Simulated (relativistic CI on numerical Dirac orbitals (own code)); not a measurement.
Rn17+: q coefficients and field-shift factors

Computed by Dirac-Coulomb-Breit CI, separate exchange-only KLI orbitals for each configuration, derivatives by finite differences, unscaled Slater integrals, QED left out (own radial code, finite nucleus).

Configuration list (outside the closed core [Kr] 4d10 4f14): 5s2 5p6 5d, 5s2 5p6 5f, 5s2 5p5 5d2, 5s2 5p6 6s, 5s 5p6 5d2, 5s2 5p6 6p, 5s2 5p5 5d 5f. Double excitations out of closed p, d and f shells are left out; levels of such configurations are missing from the list, as are those of other unlisted configurations, and high levels can miss mixing partners.

With x = (α/α₀)² − 1 an excitation energy changes as ω = ω₀ + qx; K = 2q/ω₀ is the relative enhancement. Terms are leading LS components, so labels can repeat. The field-shift factor is F = δν/δ⟨r²⟩ for the transition from the lowest level.

Lowest level 5s2 5p6 5d 2D_3/2.

```
               Level  ω₀ (cm⁻¹)  q (cm⁻¹)       K  F (GHz/fm²)
   5s2 5p6 5d 2D_5/2      50723     50290    1.98         4.19
 5s2 5p5 5d2 4D°_1/2     626424     31420     0.1         20.8
 5s2 5p5 5d2 4D°_3/2     628380     26750  0.0851         20.9
 5s2 5p5 5d2 4F°_5/2     642505     28410  0.0884         21.4
 5s2 5p5 5d2 4G°_7/2     652568     25790  0.0791         21.1
 5s2 5p5 5d2 4D°_5/2     670571     71170   0.212         24.6
 5s2 5p5 5d2 4P°_3/2     677339     35050   0.104         21.2
 5s2 5p5 5d2 4D°_7/2     683333     76860   0.225           25
 5s2 5p5 5d2 4G°_9/2     684844     73560   0.215         25.2
   5s2 5p6 6s 2S_1/2     685542   -197000  -0.575          590
 5s2 5p5 5d2 2D°_3/2     692522     74710   0.216         24.5
 5s2 5p5 5d2 4P°_5/2     694080     75950   0.219         25.2
5s2 5p5 5d2 4G°_11/2     699561     80060   0.229         26.1
 5s2 5p5 5d2 2G°_7/2     705259     73090   0.207         25.2
 5s2 5p5 5d2 4P°_1/2     711930     76410   0.215         24.3
 5s2 5p5 5d2 2F°_7/2     721464     76190   0.211         25.9
 5s2 5p5 5d2 2D°_5/2     723946     76880   0.212         25.9
 5s2 5p5 5d2 2D°_3/2     729065     75330   0.207         25.2
 5s2 5p5 5d2 2G°_9/2     730757     83560   0.229         26.4
5s2 5p5 5d2 2H°_11/2     741071    114800    0.31         29.2
 5s2 5p5 5d2 2D°_5/2     746396    115900   0.311         28.4
 5s2 5p5 5d2 2F°_5/2     750605     74490   0.198           27
 5s2 5p5 5d2 2F°_7/2     750711    113900   0.303         29.2
```

At this charge energies of transitions that change n are usually good to better than 1 %, and those within a shell (Δn = 0) to a few per cent.
